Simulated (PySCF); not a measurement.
Isomers of C4H11ClSi2, one conformer each; single-point electronic energies without zero-point terms and without any empirical dispersion term.

All values: wB97X-D/def2-SVPD (PySCF, non-relativistic), each on one gas-phase PBE0-D3(BJ)/def2-SVP geometry that isn't relaxed in the solvent. The solvent is an IEF-PCM continuum (Bondi radii, 1.10 Å for H, scaled by 1.2). Specific hydrogen bonds and non-electrostatic terms are outside this model.

| isomer | relative energy, gas (kJ/mol) | dipole (D) |
| --- | --- | --- |
| `C[Si@H]1C[Si@@H](CCl)C1` | 0.0 | 2.08 |
| `C=CC[SiH2][SiH2]CCl` | 137.8 | 1.63 |

Q: How do the relative energies look in cyclohexane (ε = 2.017)?

A: 
| isomer | relative energy, solvent (kJ/mol) | E(solvent) − E(gas) (kJ/mol) | dipole in solvent (D) |
| --- | --- | --- | --- |
| `C[Si@H]1C[Si@@H](CCl)C1` | 0.0 | -5.7 | 2.36 |
| `C=CC[SiH2][SiH2]CCl` | 138.4 | -5.0 | 1.88 |

The order is unchanged. Conformers: `[CH3:1][Si@H:2]1[CH2:3][Si@@H:4]([CH2:5][Cl:6])[CH2:7]1` with C3–Si4–C5–Cl6 -64°, C1–Si2–C3–Si4 103°, Si2–C3–Si4–C5 -101°, C3–Si4–C7–Si2 -13°, C1–Si2–C7–Si4 -103°; `[CH2:1]=[CH:2][CH2:3][SiH2:4][SiH2:5][CH2:6][Cl:7]` with C1–C2–C3–Si4 115°, C2–C3–Si4–Si5 -55°, C3–Si4–Si5–C6 58°, Si4–Si5–C6–Cl7 48°. `C[Si@H]1C[Si@@H](CCl)C1` gains most from the continuum, and it has the largest gas-phase dipole. The gains span 0.7 kJ/mol, the gas-phase energies 137.8 kJ/mol.

Run times: 4 timed runs behind this (TDDFT wB97X-D/def2-SVPD; inputs of 18 atoms) took 52 s to 1.8 min of wall time each, on one thread (processor not recorded).
